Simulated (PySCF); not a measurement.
29Si chemical shifts

PySCF 2.14 calculation with GIAO PBE0/pcSseg-1 shieldings and GFN2-xTB geometry; single conformer, equivalent nuclei averaged, non-relativistic Hamiltonian, no solvent model.

Shieldings were converted by a linear fit to measured shifts: 29Si (scatter 8.9 ppm rms, 25.8 ppm with the 6 outliers that the fit left out vs TMS, solution or neat liquid). A few per cent of atoms miss by over 2 rms, more outside the fitted compound classes.

Question: Give the 29Si shifts of `N[Si@H](C=O)O[SiH3]`, `C=C(C)C[SiH2][C@@H](F)Cl`, `CCS[SiH2]N[SiH3]`, `O=CN[SiH2][SiH2]O`, `CC/C(Cl)=C\[SiH2]CF`, `CC(=O)OC/C=C(/Cl)[SiH2][SiH3]`.

Answer: 
```tsv
compound	environment	δ (ppm)
[NH2:1][Si@H:2]([CH:3]=[O:4])[O:5][SiH3:6]	Si6: silicon bonded to O, 3 H	-42.3
[NH2:1][Si@H:2]([CH:3]=[O:4])[O:5][SiH3:6]	Si2: silicon bonded to C, N, O, H	-56.4
C=C(C)C[SiH2][C@@H](F)Cl	silicon bonded to 2 C, 2 H	-40.0
[CH3:1][CH2:2][S:3][SiH2:4][NH:5][SiH3:6]	Si4: silicon bonded to N, S, 2 H	-22.4
[CH3:1][CH2:2][S:3][SiH2:4][NH:5][SiH3:6]	Si6: silicon bonded to N, 3 H	-53.8
[O:1]=[CH:2][NH:3][SiH2:4][SiH2:5][OH:6]	Si5: silicon bonded to O, Si, 2 H	-36.9
[O:1]=[CH:2][NH:3][SiH2:4][SiH2:5][OH:6]	Si4: silicon bonded to N, Si, 2 H	-56.2
CC/C(Cl)=C\[SiH2]CF	silicon bonded to 2 C, 2 H	-54.9
[CH3:1][C:2](=[O:3])[O:4][CH2:5]/[CH:6]=[C:7](/[Cl:8])[SiH2:9][SiH3:10]	Si9: silicon bonded to C, Si, 2 H	-68.3
[CH3:1][C:2](=[O:3])[O:4][CH2:5]/[CH:6]=[C:7](/[Cl:8])[SiH2:9][SiH3:10]	Si10: silicon bonded to Si, 3 H	-102.0
```

Run times: 6 timed runs behind this (PBE0/pcSseg-1 NMR shielding; inputs of 13 to 21 atoms) took 26 to 87 s of wall time each (median 37 s), on one thread of various Arm Neoverse processors. The hosts were shared with other jobs, which can slow a run.
